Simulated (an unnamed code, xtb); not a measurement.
# Two isomers of C4H10SSi

Structure X: `S[SiH]1CCCC1`, a singlet. Structure Y: `C[Si]1(C)CCS1`, a singlet. Both are isolated molecules in the gas phase, relaxed with PBE-D3(BJ)/def2-SVP; the shapes shown needn't be the lowest conformers.

X (Å):

```yaml
atoms:
  - { symbol: C, position_ang: [0.7946, -0.5019, 0.1663] }
  - { symbol: C, position_ang: [0.5507, 1.0082, 0.3816] }
  - { symbol: C, position_ang: [-0.9555, 1.2332, 0.6300] }
  - { symbol: C, position_ang: [-1.7582, 0.5184, -0.4807] }
  - { symbol: S, position_ang: [-0.3677, -1.4228, -2.9496] }
  - { symbol: Si, position_ang: [-0.7310, -1.0527, -0.8418] }
  - { symbol: H, position_ang: [0.1688, -0.1892, -3.1723] }
  - { symbol: H, position_ang: [-1.3477, -2.3431, -0.3779] }
  - { symbol: H, position_ang: [1.7614, -0.7315, -0.3228] }
  - { symbol: H, position_ang: [0.7846, -1.0401, 1.1397] }
  - { symbol: H, position_ang: [1.1632, 1.4176, 1.2125] }
  - { symbol: H, position_ang: [0.8530, 1.5671, -0.5329] }
  - { symbol: H, position_ang: [-1.1986, 2.3152, 0.6883] }
  - { symbol: H, position_ang: [-1.2231, 0.7992, 1.6191] }
  - { symbol: H, position_ang: [-2.8106, 0.3131, -0.2013] }
  - { symbol: H, position_ang: [-1.7879, 1.1331, -1.4064] }
```

Y (Å):

```yaml
atoms:
  - { symbol: C, position_ang: [0.0552, -0.7505, 1.5564] }
  - { symbol: C, position_ang: [-1.4242, -2.1160, -0.7884] }
  - { symbol: C, position_ang: [-2.7711, 0.4551, 0.5995] }
  - { symbol: C, position_ang: [-2.4574, 1.6683, -0.3166] }
  - { symbol: S, position_ang: [-0.8023, 1.2395, -1.0982] }
  - { symbol: Si, position_ang: [-1.1836, -0.5017, 0.1564] }
  - { symbol: H, position_ang: [-0.2943, -1.5378, 2.2575] }
  - { symbol: H, position_ang: [1.0408, -1.0672, 1.1568] }
  - { symbol: H, position_ang: [0.2015, 0.1898, 2.1234] }
  - { symbol: H, position_ang: [-1.7922, -2.9173, -0.1131] }
  - { symbol: H, position_ang: [-0.4657, -2.4595, -1.2297] }
  - { symbol: H, position_ang: [-2.1529, -1.9843, -1.6123] }
  - { symbol: H, position_ang: [-3.7116, -0.0607, 0.3195] }
  - { symbol: H, position_ang: [-2.8493, 0.7369, 1.6688] }
  - { symbol: H, position_ang: [-3.2067, 1.8158, -1.1192] }
  - { symbol: H, position_ang: [-2.3572, 2.6222, 0.2381] }
```

Quicker runs give these differences E(Y) − E(X): GFN2-xTB +18.44 kcal/mol; HF/STO-3G +3.52 kcal/mol (at GFN2-xTB geometries); r2SCAN-D4/def2-SVP +2.00 kcal/mol (at GFN2-xTB geometries).

Problem. Estimate E(Y) − E(X) at the level CCSD(T)/def2-SVP + ΔMP2/def2-TZVPP.

Solution. Too close to call at this level: CCSD(T)/def2-SVP + ΔMP2/def2-TZVPP gives E(Y) − E(X) = −0.53 kcal/mol.

How the difference moves with the method:

```csv
level,geometry,E(Y) − E(X) (kcal/mol),departure from the last row (kcal/mol),"job, with rough time for the two"
GFN2-xTB,GFN2-xTB,+18.44,+18.97,optimisation
HF/STO-3G,GFN2-xTB,+3.52,+4.05,"single point, 0.37 s"
r2SCAN-D4/def2-SVP,GFN2-xTB,+2.00,+2.53,"single point, 3.7 s"
PBE-D3(BJ)/def2-SVP,PBE-D3(BJ)/def2-SVP,+1.46,+1.99,"optimisation, 17 s"
HF/def2-SVP,PBE-D3(BJ)/def2-SVP,+3.40,+3.93,part of the CCSD(T) run
MP2/def2-SVP,PBE-D3(BJ)/def2-SVP,+3.80,+4.33,part of the CCSD(T) run
CCSD(T)/def2-SVP,PBE-D3(BJ)/def2-SVP,+4.55,+5.08,single point
CCSD(T)/def2-SVP + ΔMP2/def2-TZVPP,PBE-D3(BJ)/def2-SVP,−0.53,,"single point, 52 s"
```

As drawn, Y has 1 C–Si, 1 C–S, 2 C–H in place of 2 C–C, 1 S–H, 1 Si–H. Structure X has a 5-membered ring, Y a 4-membered ring.

The largest departure from CCSD(T)/def2-SVP + ΔMP2/def2-TZVPP is that of GFN2-xTB, 18.97 kcal/mol. The last row adds to CCSD(T) the change of the MP2 difference between the two basis sets, here −5.08 kcal/mol, a large step that makes the value less sure.

With thermal terms from frequencies at re-optimised GFN2-xTB minima (ideal gas, soft modes damped towards free rotors, one conformer each, 298.15 K, 1 atm): the zero-point term adds +0.91 kcal/mol; ΔH is +1.19 and ΔG −0.81 kcal/mol.

The correlated steps freeze 14 core orbitals. Programs: unnamed code, xtb 6.7.1; the last row on 4 threads of Arm Neoverse V2 on a shared host.
